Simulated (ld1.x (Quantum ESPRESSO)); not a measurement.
**Pseudopotential generation for Ni: TM semilocal, PBE, scalar-relativistic.**

```json
{
 "Element": "Ni",
 "Generator": "ld1.x (Quantum ESPRESSO) 7.5",
 "Type": "norm-conserving Troullier–Martins (semilocal form)",
 "Functional": "PBE",
 "Relativity": "scalar-relativistic",
 "Frozen core": "[Ar]",
 "Valence charge": "10",
 "Reference configuration": "3d9 4s1 4p0",
 "Partial waves": "4s (bound): rc 2.50 bohr; 4p (bound, empty): rc 3.95 bohr; 4f channel at 0.35 Ry: rc 3.90 bohr; 3d (bound): rc 1.20 bohr",
 "Local potential": "the d channel",
 "Core correction": "Bessel-smoothed model core inside 1.05 bohr"
}
```

All-electron outer shells of the reference configuration (PBE, scalar-relativistic, ld1.x):

| shell | level (eV) | outermost node (bohr) | outermost maximum (bohr) |
| --- | --- | --- | --- |
| 3s | -106.01 | 0.30 | 0.64 |
| 3p | -66.47 | 0.27 | 0.65 |
| 3d | -4.64 | – | 0.64 |
| 4s | -4.49 | 0.93 | 2.35 |
| 4p | -0.75 | 1.02 | 3.69 |

Calculated quality:

| Item | Value |
| --- | --- |
| Cutoffs needed | 160 Ry and 260 Ry (the cutoffs (Ry, on a coarse ladder) from which the occupation-weighted sum of valence levels, in a spherical-Bessel basis at the reference potential, stays within 10 and 1 mRy of its value at 400 Ry) |
| Ghost test | no extra level below or beside the all-electron valence levels (s, p, f, d tested); the semilocal form is local in each channel, so this says nothing of the separable form that plane-wave codes build from it (spherical-Bessel basis up to 400 Ry, 20 bohr box) |
| Largest excitation error | -1998 meV (all-electron minus pseudo) for 3d6 4s0 4p0, out of 7 test configurations |

Generation and tests took about 2.5 s on one core of a shared server CPU.
